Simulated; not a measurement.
Basis sets compared for ZrCp2Cl2 (C10H10Cl2Zr). The state is a singlet with charge 0. Geometry PBE-D4/def2-SVP. The program on 4 threads of Arm Neoverse V2 on a shared host; times are rough, and most runs start from earlier orbitals.

```
atom   x (Å)   y (Å)   z (Å)
 Zr1  -0.035   0.120  -0.684
  C2   0.416   1.206   1.550
  C3  -0.393   2.120   0.819
  C4   0.379   2.607  -0.282
  C5   1.653   1.986  -0.236
  C6   1.674   1.097   0.882
  H7   0.127   0.681   2.468
  H8  -1.426   2.403   1.055
  H9   0.029   3.306  -1.051
 H10   2.462   2.121  -0.963
 H11   2.519   0.466   1.187
 C12   0.082  -1.846   0.882
 C13   0.322  -2.383  -0.412
 C14  -0.870  -2.234  -1.182
 C15  -1.857  -1.631  -0.353
 C16  -1.271  -1.371   0.917
 H17   0.800  -1.818   1.711
 H18   1.269  -2.803  -0.771
 H19  -0.994  -2.511  -2.236
 H20  -2.877  -1.367  -0.657
 H21  -1.777  -0.917   1.778
Cl22  -1.843   1.053  -2.004
Cl23   1.610  -0.284  -2.420
```

In the def2 sets Zr takes a core potential; there is no spin–orbit coupling.

Binding counts from free atoms (Zr triplet, C triplet, H doublet, Cl doublet) in the same basis, without a counterpoise term.

```csv
level,functions,energy (Eh),HOMO (eV),LUMO (eV),binding per atom (eV),wall time
PBE-D4/def2-SVP,257,-1353.3568,-5.90,-2.59,–,6 s
PBE0-D4/def2-SVP,257,-1353.4554,-6.97,-1.80,5.09,11 s
```

(1) Estimate the rows for PBE-D4/def2-TZVP (with forces), PBE0-D4/def2-TZVP.

Answers

(1) 
```csv
level,functions,energy (Eh),HOMO (eV),LUMO (eV),binding per atom (eV),wall time
PBE-D4/def2-TZVP (with forces),484,-1354.0870,-5.93,-2.67,–,16 s
PBE0-D4/def2-TZVP,484,-1354.1788,-6.94,-1.84,5.01,28 s
```
